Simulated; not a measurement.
Reactions of CH8O4Si2 (`C[SiH](O)O[SiH](O)O`).

Program: an electronic-structure code. Geometries: PBE0-D4/def2-TZVP. ΔE: electronic, gas phase. CBS: MP2 limit from def2 TZ/QZ plus the TZ coupled-cluster correction, frozen cores. This one scheme is used for every species. DFT in def2-TZVPP. B3LYP here is the variant with VWN-RPA as its local correlation; programs differ in this. For Ge outer-core shells are correlated without core-valence functions, which leaves a few kJ/mol of doubt a bond. Scalar relativity is left out up to krypton. Each species was taken in one conformer, which may not be the lowest.

```
                                                                                       reaction  B3LYP-D4 (eV)  B2PLYP (eV)  HF/CBS(def2) (eV)  ωB97X-V (eV)
                                                `C[SiH](O)O[SiH](O)O` → `C[SiH](O)O` + `O[Si]O`           2.78         2.74               2.99          2.91
                             `C[SiH](O)O[SiH](O)O` + `BB(C)F` → `CBB(C)F` + `O[SiH2]O[SiH](O)O`           0.07         0.06               0.09          0.08
`C[SiH](O)O[SiH](O)O` + `[OH][GeH2][SiH](O)Cl` → `C[SiH](O)[GeH2][OH]` + `O[SiH](O)O[SiH](O)Cl`           0.10         0.10               0.03          0.12
                                     `C[SiH](O)O[SiH](O)O` + HCl → `C[SiH](O)Cl` + `O[SiH](O)O`           0.29         0.24               0.30          0.24
                                         `C[SiH](O)O[SiH](O)O` + H₂ → `O[SiH2]O[SiH](O)O` + CH₄          -0.15        -0.20              -0.36         -0.14
```

Problem. Give the CCSD(T)/CBS values in the same order. (Estimate.)

Solution. Computed: 2.86, 0.08, 0.10, 0.26, -0.13 eV.

Largest T1 diagnostic: 0.015, for `O[Si]O`.

Wall-clock times of runs on species here (2 to 15 atoms): PBE0-D4/def2-TZVPP single point (14 runs), 0.05 to 16 s each on 2 to 4 threads, plus one NVIDIA H100 GPU for 4 of the runs; PBE0-D4/def2-TZVP vibrational analysis (9 runs), 0.15 s to 2.5 min each on 2 to 4 threads. They ran on various AMD EPYC and Arm Neoverse processors (where recorded). Some hosts and some GPUs were shared, so the times are rough. The program was a development build.
